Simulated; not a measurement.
Reactions of `C=C(C)B(C)F`.

Calculated with an electronic-structure code (gas phase, PBE0-D4/def2-TZVP geometries, no zero-point term in ΔE). CCSD(T)/CBS adds triple-zeta CCSD(T) − MP2 to the extrapolated MP2 energy (def2 sets, frozen cores). This one scheme is used for every species. DFT in def2-TZVPP. Elements past krypton have def2 core potentials. For I, Se outer-core shells are correlated without core-valence functions, which leaves a few kJ/mol of doubt a bond. Scalar relativity is left out up to krypton. One conformer a species, not always the lowest.

```tsv
reaction	CCSD(T)/CBS(def2) (kJ/mol)
`C=C(C)B(C)F` + CH₃OH → `COB(C)F` + `C=CC`	?
`C=C(C)B(C)F` + `[SiH3]S` → `C=C(C)S[SiH3]` + `CBF`	55
`C=C(C)B(C)F` + NH₃ → `CB(N)F` + `C=CC`	?
`C=C(C)B(C)F` + HI → `C=C(C)I` + `CBF`	52
`C=C(C)B(C)F` + `O[SiH3]` → `CB(F)O[SiH3]` + `C=CC`	-129
`C=C(C)B(C)F` + `C[SeH]` → `C[Se]B(C)F` + `C=CC`	-53
```

Problem. Fill in the missing values. (Best estimate.)

Solution. Computed: `C=C(C)B(C)F` + CH₃OH → `COB(C)F` + `C=CC`: -125.2 kJ/mol; `C=C(C)B(C)F` + NH₃ → `CB(N)F` + `C=CC`: -105.7 kJ/mol.

Largest T1 diagnostic: 0.012, for `CB(F)O[SiH3]`.

Wall-clock times of runs on species here (2 to 14 atoms): PBE0-D4/def2-TZVPP single point (15 runs), 0.35 to 6 s each; PBE0-D4/def2-TZVP vibrational analysis (13 runs), 3.6 s to 5.4 min each. They ran on 2 to 4 threads of various AMD EPYC, Arm Neoverse and Intel Xeon processors (where recorded). Some hosts were shared, so the times are rough. The program was a development build.
